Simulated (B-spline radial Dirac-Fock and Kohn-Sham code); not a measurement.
These are calculated numbers from a radial atomic solver; the model is independent-particle radiative and Coulomb Auger rates from relativistic LDA hole-state orbitals, with Dirac-Fock energies. Free neutral atoms.

Question: Order these holes by natural width, smallest first.
A. Cs L2 (2p1/2)
B. Rb L3 (2p3/2)
C. F K (1s)
D. Tc M5 (3d5/2)
E. Sg K (1s)

Answer: D (0.168 eV), C (0.196 eV), B (1.28 eV), A (3.18 eV), E (162 eV).
